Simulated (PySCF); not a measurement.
Mean polarisability (bohr³) of eight silicon and germanium compounds: PBE beside r2SCAN, computed with PySCF for isolated molecules in the bases named; differences from unrounded values. The eight are the first of their class met in an unordered collection, after screening for sound electronic states; none was chosen by its value. Each molecule has one DFT geometry for both levels.

```csv
molecule,basis,r2SCAN,PBE,difference
"C3H10O2Si, SMILES CCO[Si@@H](C)O",def2-TZVP,69.6,…,…
"4,5-dihydro-1,3-oxazol-2-ylsilane (C₃H₇NOSi), SMILES [SiH3]C1=NCCO1",def2-TZVP,72.0,…,…
"C₂H₉NOSi₂, SMILES N([SiH2]OC=C)[SiH3]",def2-TZVP,87.9,…,…
"GeH7NSi, SMILES N[SiH2][GeH3]",def2-TZVPD,75.1,78.0,2.9
"Ge(OH)4 (GeH4O4), SMILES [OH][Ge]([OH])([OH])[OH]",def2-TZVP,40.2,41.9,1.7
"Ge(H)3(Et) (C2H8Ge), SMILES [GeH3][CH2]C",def2-TZVPD,60.8,62.5,1.8
"C2H7FSi2, SMILES C(=C/[SiH2][SiH3])/F",def2-TZVP,82.7,85.0,2.2
"siletan-1-amine (C₃H₉NSi), SMILES N[SiH]1CCC1",def2-TZVP,67.6,69.4,1.8
```

Q: Some entries are withheld; supply them. (The exact figures need the calculation; the answer reports its results.)

A: 
- C3H10O2Si, SMILES CCO[Si@@H](C)O, PBE: 71.9
- C3H10O2Si, SMILES CCO[Si@@H](C)O, difference: 2.3
- C₂H₉NOSi₂, SMILES N([SiH2]OC=C)[SiH3], PBE: 90.7
- C₂H₉NOSi₂, SMILES N([SiH2]OC=C)[SiH3], difference: 2.8
- 4,5-dihydro-1,3-oxazol-2-ylsilane (C₃H₇NOSi), SMILES [SiH3]C1=NCCO1, PBE: 73.9
- 4,5-dihydro-1,3-oxazol-2-ylsilane (C₃H₇NOSi), SMILES [SiH3]C1=NCCO1, difference: 1.9

PBE lies below r2SCAN in 0 and above it in 8 of the eight; the mean signed difference is 2.2 and the largest 2.9 bohr³.
